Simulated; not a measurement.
The numbers below are computed, except where a source is named.
Species: the thulium ion Tm2+. Configuration: [Kr] 4d10 4f13 5s1 5p6 6s1 (not the ground configuration). Level of theory: scalar-relativistic Kohn-Sham, SOGGA, spin-polarised, spherical densities, point nucleus; open shells are filled with parallel spins first (spin-orbit coupling, left out, can overturn this in heavy ions) (a radial shooting solver on a logarithmic mesh with Libxc functionals).

X-ray form factor f0, the Fourier transform of the density (f0(0) = 67):

sin(theta)/lambda (1/angstrom)  f0 (electrons)
0.05                                    66.214
0.1                                     64.106
0.15                                    61.198
0.2                                     57.927
0.25                                    54.549
0.3                                     51.212
0.4                                     45.018
0.5                                     39.701
0.6                                     35.209
0.8                                     28.101
1                                       22.993
1.25                                    18.846
1.5                                     16.280
2                                       12.788

The calculation behind this needed 0.44 s of wall time on one thread (processor not recorded).
